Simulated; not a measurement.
Task: The mean radii <r> (bohr) of the occupied orbitals of an atom or ion are listed with their occupations. Calculated with a radial shooting solver on a logarithmic mesh with Libxc functionals: scalar-relativistic Kohn-Sham, exchange-only LDA, spin-polarised, spherical densities, point nucleus.

orbital  occ.      <r>
1s up       1  0.01320
1s down     1  0.01320
2s up       1  0.05509
2s down     1  0.05508
2p up       3  0.05155
2p down     3  0.05153
3s up       1   0.1359
3s down     1   0.1360
3p up       3   0.1382
3p down     3   0.1382
3d up       1   0.1235

Name the element and its charge. Open shells, if any, are filled with parallel spins first.

Result: Z = 94, plutonium, charge +75: Pu75+ in [Ar] 3d1. The 1s radius gives Z: for a bare nucleus <r> = (2 gamma + 1)/(2Z) with gamma = sqrt(1 - (Z/c)^2), 0.01306 bohr for Z = 94, and screening makes it slightly larger (0.01320 here). The occupations add up to 19, and the charge is Z minus that.

The calculation behind this took 0.16 s of wall time on one thread (processor not recorded).
